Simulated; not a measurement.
Consider the redistribution: `COB(C)O[SiH3]` + `[CH3][Al]([OH])[CH2]Cl` → `CB(C)O[SiH3]` + `C[O][Al]([OH])[CH2]Cl`.

Calculated with an electronic-structure code (gas phase, PBE0-D4/def2-TZVP geometries, no zero-point term in ΔE). CCSD(T)/CBS is the MP2 limit (def2-TZVPP, def2-QZVPP) plus CCSD(T) − MP2 in def2-TZVPP, frozen cores. DFT in def2-TZVPP. Each species was taken in one conformer, which may not be the lowest. Close contacts that the SMILES don't draw, and that count in the energies: Cl···Al 2.60 Å in `[CH3][Al]([OH])[CH2]Cl`.

`COB(C)O[SiH3]`:

Z-matrix (Å, degrees):
```
C
O 1 1.412
H 1 1.092 2 108.5
H 1 1.093 2 109.2 3 118.2
H 1 1.091 2 111.9 3 -120.9
B 2 1.355 1 123.0 3 129.6
O 6 1.374 2 119.1 1 -0.3
C 6 1.571 2 118.8 1 179.8
Si 7 1.644 6 132.7 2 -179.9
H 8 1.095 6 111.0 2 121.0
H 8 1.090 6 112.2 2 -0.1
H 8 1.095 6 111.0 2 -121.2
H 9 1.486 7 110.7 6 -60.2
H 9 1.482 7 107.2 6 -179.7
H 9 1.486 7 110.7 6 60.7
```

`[CH3][Al]([OH])[CH2]Cl`:

```xyz
11

C    -0.918   -0.090    1.461
Al   -0.246    0.124   -0.351
O    -1.240    0.156   -1.731
C     1.650    0.363   -0.748
Cl    1.785   -1.471   -0.642
H    -1.657   -0.893    1.528
H    -0.111   -0.322    2.161
H    -1.406    0.826    1.811
H    -2.164   -0.083   -1.720
H     1.959    0.630   -1.756
H     2.347    0.759   -0.014
```

`CB(C)O[SiH3]`:

```xyz
14

C     1.166   -0.925    0.055
B    -0.290   -0.402   -0.244
C    -1.376   -1.304   -0.926
O    -0.646    0.872    0.107
Si    0.182    2.111    0.813
H     1.446   -1.783   -0.559
H     1.207   -1.260    1.100
H     1.937   -0.155   -0.051
H    -1.380   -2.316   -0.510
H    -2.382   -0.887   -0.871
H    -1.120   -1.425   -1.986
H    -0.773    3.230    0.991
H     0.720    1.697    2.135
H     1.308    2.548   -0.053
```

`C[O][Al]([OH])[CH2]Cl`:

Cartesian coordinates in Å:
```
C 0.474 -0.108 2.011
O -0.462 -0.555 1.075
Al -0.665 -0.394 -0.585
O -2.076 -0.953 -1.325
C 0.684 0.452 -1.709
Cl 0.438 2.173 -1.179
H 1.274 0.490 1.556
H 0.934 -0.960 2.521
H -0.017 0.513 2.767
H -2.817 -1.303 -0.833
H 0.501 0.427 -2.781
H 1.730 0.216 -1.518
```

```
             level  ΔE (kJ/mol)
         r2SCAN-D4         12.5
           ωB97X-V          8.7
            r2SCAN         12.5
CCSD(T)/def2-TZVPP         10.0
```

Task: What does CCSD(T)/CBS give? (Estimate.)

Result: The calculation gave: +9.0 kJ/mol. The listed levels differ from it by 3.5, -0.3, 3.5, 1.0 kJ/mol.

Largest T1 diagnostic among the species: 0.012.

In def2-TZVPP, CCSD(T) changes the Hartree–Fock value by +8.2 kJ/mol (the triples alone add +2.6 kJ/mol) and MP2 changes it by +6.0 kJ/mol.

CCSD(T)/CBS has its own doubt, a few kJ/mol and more with outer-core shells, so smaller differences from it don't rank the levels.

Wall-clock times of runs on species here (11 to 15 atoms): PBE0-D4/def2-TZVPP single point (4 runs), 2.2 to 17 s each on 2 to 4 threads, plus one NVIDIA H100 GPU for 2 of the runs; r2SCAN-D4/def2-TZVPP single point (4 runs), 2.7 to 17 s each on 2 to 4 threads, plus one NVIDIA H100 GPU for 2 of the runs; wB97X-V/def2-TZVPP single point (4 runs), 4.4 to 18 s each on 2 to 4 threads, plus one NVIDIA H100 GPU for 2 of the runs; CCSD(T)/def2-TZVPP single point (4 runs), 12 s to 7.3 min each on 2 to 4 threads, plus one NVIDIA H100 GPU for 2 of the runs; PBE0-D4/def2-TZVP relaxation (4 runs), 28 s to 5 min each on 2 to 4 threads, plus one NVIDIA H100 GPU for 2 of the runs; PBE0-D4/def2-TZVP vibrational analysis, 5.7 min on 4 threads. They ran on AMD EPYC 7R13 or Intel Xeon Platinum 8488C (where recorded). Some hosts and some GPUs were shared with other jobs. The program was a development build.
